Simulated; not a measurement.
Ra4+, configuration [Hg] 6p4.

Method: scalar-relativistic Kohn-Sham, BLYP, spin-polarised, spherical densities, point nucleus; open shells are filled with parallel spins first (spin-orbit coupling, left out, can overturn this in heavy ions); computed with a radial shooting solver on a logarithmic mesh with Libxc functionals.

Energy parts (eV):
part                       energy
total                  -679525.31
kinetic                 786307.29
electron-nucleus      -1706594.50
Hartree                 252634.15
exchange-correlation    -11872.24

Orbitals (lengths in bohr, moments of r in powers of bohr; r(max) is where P^2 peaks; r(90%) holds 90 % of the orbital's charge):
| orbital | occ. | eigenvalue (eV) | r(max) | r(90%) |
|---|---|---|---|---|
| 1s up | 1 | -104291.2 | 0.008771 | 0.0268 |
| 1s down | 1 | -104291.1 | 0.008771 | 0.0268 |
| 2s up | 1 | -19197.03 | 0.05161 | 0.0954 |
| 2s down | 1 | -19196.99 | 0.05161 | 0.0954 |
| 2p up | 3 | -16173.13 | 0.04364 | 0.0922 |
| 2p down | 3 | -16173.07 | 0.04364 | 0.0922 |
| 3s up | 1 | -4789.901 | 0.1458 | 0.232 |
| 3s down | 1 | -4789.856 | 0.1458 | 0.232 |
| 3p up | 3 | -3940.887 | 0.1476 | 0.241 |
| 3p down | 3 | -3940.837 | 0.1476 | 0.241 |
| 3d up | 5 | -3155.662 | 0.1204 | 0.226 |
| 3d down | 5 | -3155.615 | 0.1204 | 0.226 |
| 4s up | 1 | -1203.158 | 0.3257 | 0.492 |
| 4s down | 1 | -1203.083 | 0.3258 | 0.492 |
| 4p up | 3 | -925.5083 | 0.3463 | 0.533 |
| 4p down | 3 | -925.4298 | 0.3463 | 0.533 |
| 4d up | 5 | -629.6768 | 0.3502 | 0.569 |
| 4d down | 5 | -629.5903 | 0.3502 | 0.569 |
| 4f up | 7 | -309.9121 | 0.3079 | 0.605 |
| 4f down | 7 | -309.8193 | 0.3079 | 0.605 |
| 5s up | 1 | -279.7099 | 0.6880 | 1.03 |
| 5s down | 1 | -279.5109 | 0.6881 | 1.03 |
| 5p up | 3 | -196.7068 | 0.7646 | 1.18 |
| 5p down | 3 | -196.5092 | 0.7648 | 1.18 |
| 5d up | 5 | -106.1023 | 0.8802 | 1.45 |
| 5d down | 5 | -105.7665 | 0.8799 | 1.45 |
| 6s up | 1 | -70.5294 | 1.500 | 2.29 |
| 6s down | 1 | -69.1412 | 1.492 | 2.29 |
| 6p up | 3 | -50.4588 | 1.773 | 2.75 |
| 6p down | 1 | -48.9188 | 1.768 | 2.77 |

The highest occupied level is 6p down at -48.919 eV. The density falls to 0.001 e/bohr^3 at r = 3.56 bohr. For comparison, the ionisation energy in NIST's Atomic Spectra Database is 53 eV (theoretical). In exact Kohn-Sham theory the highest level is minus the ionisation energy, but local and semilocal functionals leave it too shallow, through self-interaction and a potential that decays too fast; potentials with the right tail come closer.

Timing: the run behind this needed 0.42 s on one thread (processor not recorded).
